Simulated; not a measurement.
Values are calculated unless marked as measured or tabulated.
At+, 84 electrons, occupied as [Xe] 4f14 5d9.75 6s2 6p4 5f0.25 (fractional occupations, a model configuration). Code: a radial shooting solver on a logarithmic mesh with Libxc functionals. Model: Dirac Kohn-Sham, BLYP, spin-unpolarised, spherical densities, point nucleus; open shells fill j = l - 1/2 first.

Normalised radial functions P(r) = r R(r) (large component), r in bohr:

r,5d5/2,6s1/2,6p1/2
0.002004,0.0001,0.0675,0.0108
0.00285,0.0002,0.0810,0.0158
0.00402,0.0005,0.0928,0.0232
0.005715,0.0012,0.0992,0.0345
0.008127,0.0032,0.0936,0.0510
0.01146,0.0081,0.0683,0.0730
0.0163,0.0200,0.0155,0.0995
0.02318,0.0465,-0.0610,0.1219
0.03269,0.0985,-0.1323,0.1217
0.04649,0.1897,-0.1445,0.0726
0.0661,0.3095,-0.0390,-0.0373
0.09324,0.3864,0.1410,-0.1531
0.1326,0.2846,0.2057,-0.1503
0.1885,-0.0860,-0.0234,0.0512
0.2659,-0.4943,-0.2917,0.2451
0.3781,-0.4645,-0.1137,0.1016
0.5376,0.1848,0.3669,-0.2849
0.7584,0.8907,0.3472,-0.3404
1.078,1.0482,-0.3177,0.1402
1.533,0.6762,-0.8321,0.6626
2.18,0.2601,-0.7196,0.7463
3.075,0.0582,-0.3299,0.4682
4.373,0.0060,-0.0755,0.1661
6.218,0.0002,-0.0072,0.0292
8.771,0.0000,-0.0002,0.0022
12.47,0.0000,0.0000,0.0000
17.73,0.0000,0.0000,0.0000
25.01,0.0000,0.0000,0.0000
35.57,0.0000,0.0000,0.0000

5d5/2: eigenvalue -48.877 eV, 2 radial nodes at r = 0.176, 0.496 bohr, <r> = 1.13 bohr, 90 % of the charge inside 1.68 bohr. 6s1/2: eigenvalue -29.319 eV, 5 radial nodes at r = 0.0176, 0.0715, 0.184, 0.411, 0.929 bohr, <r> = 1.91 bohr, 90 % of the charge inside 2.75 bohr. 6p1/2: eigenvalue -18.310 eV, 4 radial nodes at r = 0.0596, 0.176, 0.416, 0.994 bohr, <r> = 2.24 bohr, 90 % of the charge inside 3.28 bohr.

Time and hardware: the calculation behind this took 0.34 s (wall time) on one thread (processor not recorded).
